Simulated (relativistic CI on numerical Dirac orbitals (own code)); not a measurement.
# What each ingredient does to the levels of Fl⁵⁷⁺

Base calculation: Dirac-Coulomb-Breit CI, KLI orbitals optimised for each configuration, model QED, unscaled Slater integrals.

CI space (outside the closed core [Ar] 3d10): 4s2.4p6.4d10.4f11, 4s2.4p6.4d9.4f12, 4s2.4p6.4d8.4f13, 4s2.4p6.4d10.4f10.5s, 4s2.4p6.4d10.4f9.5s2, 4s2.4p5.4d10.4f12, 4s2.4p6.4d10.4f10.5p, 4s2.4p6.4d10.4f9.5s.5p, 4s2.4p6.4d9.4f11.5s, 4s2.4p6.4d9.4f10.5s2, 4s2.4p4.4d10.4f13, 4s2.4p6.4d10.4f10.5d, 4s2.4p6.4d10.4f9.5p2, 4s.4p6.4d10.4f12, 4s2.4p5.4d9.4f13, 4s2.4p6.4d10.4f10.6s, 4p6.4d10.4f13, 4s.4p6.4d9.4f13, 4s.4p5.4d10.4f13, 4s.4p6.4d10.4f11.5s, 4p6.4d10.4f12.5s, 4p6.4d10.4f12.5p, 4p6.4d10.4f11.5s2. Levels of other configurations are missing.

Variants: (1) QED terms removed. Shifts of the energy above 4s2.4p6.4d10.4f11 4I°_15/2, in cm⁻¹, for the lowest level and the first level of each name with at least 55 % of one term (blank where a level changes its place among those of its configuration and J or its character, or is not in the variant):

```
                     Level    Base   Δ(1)
4s2.4p6.4d10.4f11 4I°_15/2       0      0
 4s2.4p6.4d10.4f11 2D°_5/2  147777     -3
4s2.4p6.4d10.4f11 4I°_13/2  331434  -1128
 4s2.4p6.4d10.4f11 4F°_7/2  396615  -1120
 4s2.4p6.4d10.4f11 4G°_9/2  428951  -1128
 4s2.4p6.4d10.4f11 2P°_1/2  451290  -1118
4s2.4p6.4d10.4f11 2I°_13/2  457482  -1125
4s2.4p6.4d10.4f11 2L°_17/2  473493  -1120
 4s2.4p6.4d10.4f11 4D°_7/2  486281  -1143
 4s2.4p6.4d10.4f11 2G°_7/2  585109  -1122
4s2.4p6.4d10.4f11 4I°_11/2  688889  -2248
4s2.4p6.4d10.4f11 2K°_13/2  768152  -2243
4s2.4p6.4d10.4f11 2L°_15/2  804008  -2248
 4s2.4p6.4d10.4f11 4D°_1/2  825030  -2253
```

At this charge energies of transitions that change n are usually good to better than 1 %, and those within a shell (Δn = 0) to a few per cent.

Ionisation energy from the two ground configurations alone: base 3531.91 eV.

LS names give the leading component of a level, which can be under half, so a name can repeat, a term be missing and a line seem to break the LS rules.

Of two timed runs behind this, the shorter took 10 s of wall time and the longer 11 s, on one thread (processor not recorded).
